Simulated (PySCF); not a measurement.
1-bromo-1,2,2-trichloroethene (C2BrCl3), SMILES ClC(Cl)=C(Cl)Br. Atoms are numbered in the order given.

```xyz
6

Cl     2.0222    -0.9720     0.0000
C      0.2964    -1.0025     0.0000
Cl    -0.4132    -2.5787     0.0000
C     -0.4566     0.1189     0.0000
Cl    -2.1809     0.0623     0.0000
Br     0.3052     1.8459     0.0000
```

Coordinates come from a B3LYP-D3(BJ)/def2-SVP optimisation.

Level of theory: PBE/def2-TZVP (PySCF).

ESP charges are fitted to the potential on shells at 1.4 to 2.0 van der Waals radii. Atomic charges (e):

```json
[
 {"atom": "Cl1", "meta-Löwdin": "0.03", "IAO": "___", "Mulliken": "-0.02", "ESP fit": "0.01"},
 {"atom": "C2", "meta-Löwdin": "-0.05", "IAO": "___", "Mulliken": "0.05", "ESP fit": "-0.01"},
 {"atom": "Cl3", "meta-Löwdin": "0.03", "IAO": "___", "Mulliken": "-0.02", "ESP fit": "0.01"},
 {"atom": "C4", "meta-Löwdin": "-0.09", "IAO": "-0.15", "Mulliken": "0.00", "ESP fit": "-0.06"},
 {"atom": "Cl5", "meta-Löwdin": "0.03", "IAO": "0.06", "Mulliken": "-0.02", "ESP fit": "0.02"},
 {"atom": "Br6", "meta-Löwdin": "0.05", "IAO": "___", "Mulliken": "0.01", "ESP fit": "0.03"}
]
```

Task: Complete the blanks. (Estimate from the structure and the level; the computed values follow.)

Result: 
- Cl1, IAO: 0.05
- C2, IAO: -0.10
- Cl3, IAO: 0.05
- Br6, IAO: 0.09

Task: Give the Mayer and Wiberg (Löwdin basis) orders of the bonds. (Estimate from the structure and the level; the computed values follow.)

Result: 
```csv
bond,Mayer,Wiberg
Cl1–C2,1.20,1.76
C2–Cl3,1.19,1.75
C2–C4,1.65,1.97
C4–Cl5,1.19,1.75
C4–Br6,1.15,1.65
```
